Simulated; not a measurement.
Md LXXV, configuration [Ar] 3d9. Method: scalar-relativistic Kohn-Sham, exchange-only LDA, spin-polarised, spherical densities, point nucleus; open shells are filled with parallel spins first (spin-orbit coupling, left out, can overturn this in heavy ions); computed with a radial shooting solver on a logarithmic mesh with Libxc functionals.

Normalised radial functions P(r) = r R(r), r in bohr:

| r | 3p down | 3d down | 4s up |
|---|---|---|---|
| 0.001598 | 0.0653 | 0.0006 | 0.5866 |
| 0.002015 | 0.0934 | 0.0011 | 0.6457 |
| 0.002541 | 0.1331 | 0.0020 | 0.6980 |
| 0.003205 | 0.1890 | 0.0036 | 0.7363 |
| 0.004042 | 0.2666 | 0.0066 | 0.7507 |
| 0.005097 | 0.3728 | 0.0120 | 0.7286 |
| 0.006428 | 0.5151 | 0.0218 | 0.6547 |
| 0.008106 | 0.7001 | 0.0392 | 0.5137 |
| 0.01022 | 0.9307 | 0.0699 | 0.2936 |
| 0.013 | 1.2100 | 0.1252 | -0.0186 |
| 0.01639 | 1.4950 | 0.2159 | -0.3813 |
| 0.02067 | 1.7429 | 0.3632 | -0.7495 |
| 0.02607 | 1.8685 | 0.5921 | -1.0279 |
| 0.03287 | 1.7564 | 0.9271 | -1.0878 |
| 0.04146 | 1.2892 | 1.3796 | -0.8071 |
| 0.05228 | 0.4094 | 1.9264 | -0.1508 |
| 0.06593 | -0.7961 | 2.4847 | 0.7268 |
| 0.08315 | -2.0395 | 2.9042 | 1.4344 |
| 0.1057 | -2.9096 | 3.0007 | 1.4508 |
| 0.1333 | -2.9933 | 2.6538 | 0.5033 |
| 0.1681 | -2.3412 | 1.9419 | -1.0335 |
| 0.212 | -1.3631 | 1.1201 | -2.2415 |
| 0.2674 | -0.5615 | 0.4783 | -2.3598 |
| 0.3372 | -0.1518 | 0.1396 | -1.5428 |
| 0.4252 | -0.0244 | 0.0252 | -0.6267 |
| 0.5363 | -0.0020 | 0.0025 | -0.1479 |
| 0.6763 | -0.0001 | 0.0001 | -0.0182 |

3p down: eigenvalue -10751.4 eV, 1 radial node at r = 0.0569 bohr, <r> = 0.130 bohr, 90 % of the charge inside 0.194 bohr. 3d down: eigenvalue -9658.4 eV, 0 radial nodes, <r> = 0.118 bohr, 90 % of the charge inside 0.181 bohr. 4s up (empty): eigenvalue -6233.5 eV, 3 radial nodes at r = 0.0128, 0.0545, 0.144 bohr, <r> = 0.244 bohr, 90 % of the charge inside 0.345 bohr.

Run time: the calculation behind this took 0.15 s on one thread (processor not recorded).
